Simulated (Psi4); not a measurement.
The Psi4 input:
```
memory 2 GB

molecule {
0 1
O    -0.00000000   -0.00000000   -1.49108470
Si    0.00000000    0.00000000    0.00000000
O     0.00000000    0.00000000    1.49108470
}

set {
  basis 3-21g
}

energy('b3lyp')
print_variables()
```

Question: Give the number of basis functions at the level B3LYP/3-21G run with Psi4 1.11.

Answer: 31

Question: What is the computed total energy (B3LYP/3-21G)?

Answer: -437.5230 Eh
